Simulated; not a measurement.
Reactions of `O=C[SiH2]O[SiH3]`.

Isolated molecules relaxed with PBE0-D4/def2-TZVP; ΔE leaves out vibrations. CCSD(T)/CBS adds triple-zeta CCSD(T) − MP2 to the extrapolated MP2 energy (def2 sets, frozen cores). This one scheme is used for every species, atoms too. Functionals use def2-TZVPP. No spin–orbit coupling; open shells (•) take unrestricted orbitals. Spin–orbit coupling would lower the free atoms: a little for C, O, Si. Bonds to Br, Ga are less sure, by a few kJ/mol each and by 10 to 20 or more in all where they break to atoms, as the def2 sets lack core-valence functions. Scalar relativity is left out up to krypton. One conformer a species, not always the lowest.

```csv
reaction,ωB97M-V (kJ/mol),HF/CBS(def2) (kJ/mol),CCSD(T)/CBS(def2) (kJ/mol)
`O=C[SiH2]O[SiH3]` + `BO` → `O=C[SiH2]BO` + silanol,115,151,114
`O=C[SiH2]O[SiH3]` + H–F → `F[SiH2]O[SiH3]` + `C=O`,-165,-197,-164
`O=C[SiH2]O[SiH3]` + HBr → `O=C[SiH2]Br` + silanol,21,32,20
`O=C[SiH2]O[SiH3]` → C• + 6 H• + 2 O• + 2 Si•,4003,2914,4004
`O=C[SiH2]O[SiH3]` + `[CH3][GaH][NH2]` → `[NH2][GaH][SiH2]C=O` + `CO[SiH3]`,181,192,183
`O=C[SiH2]O[SiH3]` + `OCF` → `O=COCF` + disiloxane,-40,-54,-36
`O=C[SiH2]O[SiH3]` + NH₃ → `N[SiH2]C=O` + silanol,62,71,65
`O=C[SiH2]O[SiH3]` + H–F → `O=C[SiH2]F` + silanol,-16,-22,-11
`O=C[SiH2]O[SiH3]` + CH₃SH → `CS[SiH2]O[SiH3]` + `C=O`,-79,-76,-82
`O=C[SiH2]O[SiH3]` + `N[SiH3]` → `[SiH3]N[SiH2]O[SiH3]` + `C=O`,-89,-98,-92
```

Largest T1 diagnostic: 0.017, for `O=C[SiH2]BO`.

Wall times of runs on species here (2 to 14 atoms): PBE0-D4/def2-TZVPP single point (22 runs), 0.15 to 5.5 s each on 2 to 4 threads, plus one NVIDIA H100 GPU for one of the runs; PBE0-D4/def2-TZVP vibrational analysis (16 runs), 1.2 s to 2.1 min each on 2 to 4 threads. They ran on various AMD EPYC, Arm Neoverse and Intel Xeon processors (where recorded). Some hosts and some GPUs were shared with other jobs. The program was a development build.
